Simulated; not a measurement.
Results of a calculation; reference values are marked as such.
The platinum ion Pt4+, 74 electrons, occupied as [Xe] 4f14 5d5 5f1 (not the ground configuration).

Level of theory: Dirac Kohn-Sham, B86b exchange with PBE correlation, spin-unpolarised, spherical densities, point nucleus; open shells are shared between the two j in proportion to 2j + 1 (a radial shooting solver on a logarithmic mesh with Libxc functionals).

Energy parts (hartree):
part                       energy
total                 -18442.8412
kinetic                21110.6661
electron-nucleus      -46225.1782
Hartree                 7028.1538
exchange-correlation    -356.4829

Orbitals (lengths in bohr, moments of r in powers of bohr; r(max) is where P^2 peaks):
| orbital | occ. | eigenvalue (hartree) | <1/r> | r(max) |
|---|---|---|---|---|
| 1s1/2 | 2 | -2880.413 | 94.04 | 0.01061 |
| 2s1/2 | 2 | -507.3928 | 23.06 | 0.06141 |
| 2p1/2 | 2 | -486.3178 | 23.00 | 0.04532 |
| 2p3/2 | 4 | -422.7591 | 18.86 | 0.05259 |
| 3s1/2 | 2 | -120.8177 | 8.464 | 0.1728 |
| 3p1/2 | 2 | -111.3757 | 8.373 | 0.1614 |
| 3p3/2 | 4 | -97.40237 | 7.296 | 0.1762 |
| 3d3/2 | 4 | -81.71588 | 7.193 | 0.1374 |
| 3d5/2 | 6 | -78.70477 | 6.945 | 0.1415 |
| 4s1/2 | 2 | -27.64794 | 3.575 | 0.3903 |
| 4p1/2 | 2 | -23.64382 | 3.464 | 0.3888 |
| 4p3/2 | 4 | -20.31636 | 3.090 | 0.4194 |
| 4d3/2 | 4 | -13.76748 | 2.885 | 0.4130 |
| 4d5/2 | 6 | -13.14867 | 2.798 | 0.4224 |
| 5s1/2 | 2 | -5.83082 | 1.449 | 0.8672 |
| 4f5/2 | 6 | -4.78163 | 2.412 | 0.3827 |
| 4f7/2 | 8 | -4.65427 | 2.378 | 0.3873 |
| 5p1/2 | 2 | -4.53439 | 1.329 | 0.9168 |
| 5p3/2 | 4 | -3.95758 | 1.200 | 0.9935 |
| 5d3/2 | 2 | -2.16247 | 0.9425 | 1.176 |
| 5d5/2 | 3 | -2.09282 | 0.9158 | 1.206 |
| 5f5/2 | 0.428571 | -0.75135 | 0.4280 | 2.444 |
| 5f7/2 | 0.571429 | -0.74858 | 0.4249 | 2.465 |

The highest occupied level is 5f7/2 at -20.370 eV. The density falls to 0.001 e/bohr^3 at r = 3.93 bohr. Summed over all electrons, <r^2> = 40.07 bohr^2, which gives a Langevin (diamagnetic) susceptibility term of -31.7 x 10^-6 cm^3/mol.

Timing: the calculation behind this took 0.19 s of wall time on one thread of Arm Neoverse V2. The host was shared with other jobs.
